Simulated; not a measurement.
The numbers below are computed, except where a source is named.
F+, configuration [He] 2s2 2p4. Level of theory: non-relativistic Kohn-Sham, r2SCAN, spin-polarised, spherical densities, point nucleus; open shells are filled with parallel spins first; meta-GGA in the generalised Kohn-Sham scheme (a radial shooting solver on a logarithmic mesh with Libxc functionals).

Local quantities along the radius. ELF = 1/(1 + alpha^2) is the electron localisation function; alpha = (tau - tau_W)/tau_unif compares the Pauli kinetic energy density with that of the uniform gas (summed over spins).

```
   r/bohr * ELF (the largest magnitude, 1, reaches the edge; | marks zero)
  0.01153 |                                                      *
  0.01419 |                                                      *
  0.01747 |                                                      *
  0.02151 |                                                      *
  0.02649 |                                                      *
  0.03261 |                                                      *
  0.04015 |                                                      *
  0.04943 |                                                      *
  0.06086 |                                                      *
  0.07494 |                                                      *
  0.09226 |                                                      *
   0.1136 |                                                      *
   0.1399 |                                                     *
   0.1708 |                                                   *
   0.2103 |                                        *
    0.259 |                  *
   0.3188 |       *
   0.3925 |         *
   0.4833 |                       *
    0.595 |                                       *
   0.7326 |                                             *
    0.902 |                                               *
    1.111 |                                              *
    1.367 |                                          *
    1.684 |                                 *
    2.073 |                 *
    2.552 |    *
    3.142 |*
    3.869 *
```

On this mesh the ELF has minima near r = 0.35 bohr, which separate the shells, and maxima near 0.90 (0.87).

Time and hardware: the calculation behind this took 0.08 s of wall time on one thread of Arm Neoverse V2. The host was shared with other jobs.
